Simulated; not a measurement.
Stepwise reaction of `C[CH2][In]([Cl])[Cl]` with water, as a gas-phase model of exchange steps in deposition or etching. ΔE in kJ/mol.

Calculated with an electronic-structure code (gas phase, PBE0-D4/def2-TZVP geometries, no zero-point term in ΔE). CCSD(T)/CBS is the MP2 limit (def2-TZVPP, def2-QZVPP) plus CCSD(T) − MP2 in def2-TZVPP, frozen cores. This one scheme is used for every species. DFT in def2-TZVPP. B3LYP here is the variant with VWN-RPA as its local correlation; programs differ in this. Elements past krypton have def2 core potentials. For In outer-core shells are correlated without core-valence functions, which leaves a few kJ/mol of doubt a bond. One conformer a species, not always the lowest.

| step | reaction | PBE-D4 | B3LYP-D4 | ωB97M-V | CCSD(T)/CBS |
| --- | --- | --- | --- | --- | --- |
| 1 | `C[CH2][In]([Cl])[Cl]` + H₂O → `C[CH2][In]([OH])[Cl]` + HCl | 90.4 | 94.6 | 95.2 | 92.7 |
| 2 | `C[CH2][In]([OH])[Cl]` + H₂O → `C[CH2][In]([OH])[OH]` + HCl | 88.9 | 92.3 | 93.7 | 92.0 |

Task: By hand: ΔE of the 2 steps together at CCSD(T)/CBS.

Result: (92.7) + (92.0) = 184.7 kJ/mol, or 92.3 kJ/mol a step.

In ΔE the steps differ by no more than 0.7 kJ/mol. All are uphill at CCSD(T)/CBS. PBE-D4 differs from CCSD(T)/CBS by -3.1 to -2.3 kJ/mol a step. Isolated molecules leave out the surface, adducts and barriers. Largest T1 diagnostic: 0.015.

Wall-clock times of runs on species here (2 to 12 atoms): CCSD(T)/def2-QZVPP single point (2 runs), 0.95 to 1.4 s each on 2 threads; PBE0-D4/def2-TZVP vibrational analysis (5 runs), 0.8 s to 3.6 min each on 2 to 4 threads, plus one NVIDIA H100 GPU for one of the runs. They ran on various AMD EPYC and Arm Neoverse processors (where recorded). Some hosts and some GPUs were shared, so the times are rough. The program was a development build.
